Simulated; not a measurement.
Total energies of C2H5AlO, SMILES `[CH3][AlH][CH]=O`.

```xyz
9

C    -1.221    0.624   -0.639
Al    0.020    0.161    0.780
C     1.629   -0.967    0.259
O     1.780   -1.235   -0.914
H    -2.206    0.180   -0.457
H    -0.864    0.272   -1.609
H    -1.376    1.706   -0.698
H    -0.154    0.615    2.297
H     2.393   -1.355    0.982
```

Charge 0, multiplicity 1. All single points use the PBE0-D4/def2-TZVP geometry. It is one conformer, not always the lowest. Basis def2-TZVPP.

RPA on PBE orbitals: Hartree–Fock energy of these orbitals -395.42014 Eh, correlation -1.06981 Eh (frozen core).

```csv
functional,energy without D4 (Eh),D4 term (kJ/mol)
LDA (SPW92),-394.55950,–
PBE,-396.58174,-13.3
revPBE,-396.81148,-39.9
BLYP,-396.86649,-29.0
r2SCAN,-396.79177,-3.3
B97M-V,-396.83123,–
PBE0,-396.61172,-11.2
B3LYP,-396.94012,-21.4
r2SCANh,-396.78073,-3.5
r2SCAN0,-396.76511,-3.9
HSE06 (plane-wave form),-396.59745,-10.5
BHLYP,-396.82165,-16.7
CAM-B3LYP,-396.84427,-11.4
LC-ωPBE,-396.72513,–
ωB97X-V,-396.81887,–
ωB97M-V,-396.82691,–
B2PLYP,-396.67049,–
PBE-QIDH,-396.49853,–
```

B3LYP takes the VWN-RPA correlation (the form of Gaussian; ORCA's B3LYP/G). HSE06 is the plane-wave form, built on full-range PBE exchange. The double hybrids freeze the cores in their second-order part.

LC-ωPBE has ω = 0.4 bohr⁻¹.

Wall times of runs on this molecule (9 atoms): LC-wPBE/def2-TZVPP single point, 2.8 s; PBE0-D4/def2-TZVPP single point, 2.9 s; wB97X-V/def2-TZVPP single point, 9 s; wB97M-V/def2-TZVPP single point, 12 s; PBE0-D4/def2-TZVP relaxation, 34 s; PBE0-D4/def2-TZVP vibrational analysis, 2.2 min. They ran on 2 threads of Arm Neoverse V1. The hosts were shared with other jobs. The program was a development build.
